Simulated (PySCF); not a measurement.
All values below come from ωB97X-D3(BJ)/def2-TZVP // PBE0-D3(BJ)/def2-TZVP (PySCF). All species are isolated molecules in the gas phase. One relaxed conformer stands for a flexible species; it need not be the lowest. Excitations are Tamm–Dancoff values on a coarser integration grid. The basis has no diffuse functions, so Rydberg states are missing or too high.

Reference species (SMILES): `SC1CC1` (H–S–C–C torsion 37°) (neutral, multiplicity 1).

```yaml
S1–T1 gap (TDA): 0.48 eV
HOMO: -8.91 eV
S1 oscillator strength: 0.000
HOMO–LUMO gap: 11.48 eV
```

After one change: the S1–T1 gap (TDA) is nearly the same; the HOMO goes up by 0.05 eV; the S1 oscillator strength is nearly the same; the HOMO–LUMO gap falls by 2.53 eV.

Problem. Which change was made? The new species is one of these.
(A) `C1CSC1`
(B) `C/C=C\S` (C–C–S–H torsion 0°)
(C) `C/C=C/S` (C–C–S–H torsion 0°)
(D) `CCC=S` (C–C–C–S torsion 120°)

Solution. D, `CCC=S` (C–C–C–S torsion 120°)
